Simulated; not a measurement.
Results of a calculation; reference values are marked as such.
Po I, 84 electrons, occupied as [Hg] 6p4. Level of theory: Dirac Kohn-Sham, PBE, spin-unpolarised, spherical densities, finite nucleus; open shells are shared between the two j in proportion to 2j + 1; Fermi nuclear charge, rms radius 5.5628 fm (a radial shooting solver on a logarithmic mesh with Libxc functionals). Some entries of the table are withheld. Estimate them.

| orbital | occ. | eigenvalue (eV) | <1/r> (bohr^-1) |
|---|---|---|---|
| 1s1/2 | 2 | -93034.81 | 105.1 |
| 2s1/2 | 2 | -16776.85 | (1) |
| 2p1/2 | 2 | (2) | 26.08 |
| 2p3/2 | 4 | (3) | 20.52 |
| 3s1/2 | 2 | -4071.109 | 9.569 |
| 3p1/2 | 2 | -3778.671 | 9.483 |
| 3p3/2 | 4 | -3226.868 | 8.026 |
| 3d3/2 | 4 | (4) | 7.927 |
| 3d5/2 | 6 | (5) | 7.608 |
| 4s1/2 | 2 | -946.5646 | 4.074 |
| 4p1/2 | 2 | -818.4452 | 3.965 |
| 4p3/2 | 4 | -681.5562 | 3.462 |
| 4d3/2 | 4 | -472.7820 | 3.269 |
| 4d5/2 | 6 | -447.2349 | 3.157 |
| 4f5/2 | 6 | -175.7395 | 2.836 |
| 5s1/2 | 2 | -171.0590 | 1.718 |
| 4f7/2 | 8 | -169.7621 | 2.794 |
| 5p1/2 | 2 | -125.9166 | (6) |
| 5p3/2 | 4 | -98.7988 | (7) |
| 5d3/2 | 4 | -35.0981 | 1.143 |
| 5d5/2 | 6 | -31.6587 | 1.101 |
| 6s1/2 | 2 | -16.7833 | 0.6289 |
| 6p1/2 | 1.33333 | -7.4068 | 0.5056 |
| 6p3/2 | 2.66667 | -4.9881 | 0.4308 |

Answer. 
(1) 2s1/2 <1/r> (bohr^-1): 26.11
(2) 2p1/2 eigenvalue (eV): -16134.75
(3) 2p3/2 eigenvalue (eV): -13678.66
(4) 3d3/2 eigenvalue (eV): -2746.172
(5) 3d5/2 eigenvalue (eV): -2629.634
(6) 5p1/2 <1/r> (bohr^-1): 1.599
(7) 5p3/2 <1/r> (bohr^-1): 1.414

Run time: the calculation behind this took 0.22 s of wall time on one thread (processor not recorded).
